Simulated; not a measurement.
Values are calculated unless marked as measured or tabulated.
Coulomb parameter of the 5f shell of neutral curium in the model configuration [Rn] 5f5 6d1 7s2 7p2, as a second difference U = [E(n + 0.5) + E(n - 0.5) - 2 E(n)] / (0.5)^2 with all orbitals relaxed. "Bare": the charge of the atom changes with n. "Screened": the 7p shell takes up the change at fixed total charge, which measures U(5f,5f) + U(7p,7p) - 2 U(5f,7p). Level of theory: scalar-relativistic Kohn-Sham, LDA (Slater exchange, Perdew-Wang correlation), spin-unpolarised, spherical densities, finite nucleus; Fermi nuclear charge, rms radius 5.8153 fm (a radial shooting solver on a logarithmic mesh with Libxc functionals).

| case | configuration | E - E(n) (eV) |
|---|---|---|
| start | [Rn] 5f5 6d1 7s2 7p2 | 0.000 |
| bare +0.5 | [Rn] 5f5.5 6d1 7s2 7p2 | -8.847 |
| bare -0.5 | [Rn] 5f4.5 6d1 7s2 7p2 | 11.914 |
| screened +0.5 | [Rn] 5f5.5 6d1 7s2 7p1.5 | -8.043 |
| screened -0.5 | [Rn] 5f4.5 6d1 7s2 7p2.5 | 9.646 |

U(bare) = 12.268 eV, U(screened by 7p) = 6.413 eV, against the Slater integral F0(5f,5f) = 21.911 eV with frozen orbitals. The step up makes a negative ion, whose loosely bound charge lowers the bare value.

Timing: 5 timed runs behind this needed 0.19 to 0.21 s of wall time each (median 0.2 s), on one thread (processor not recorded).
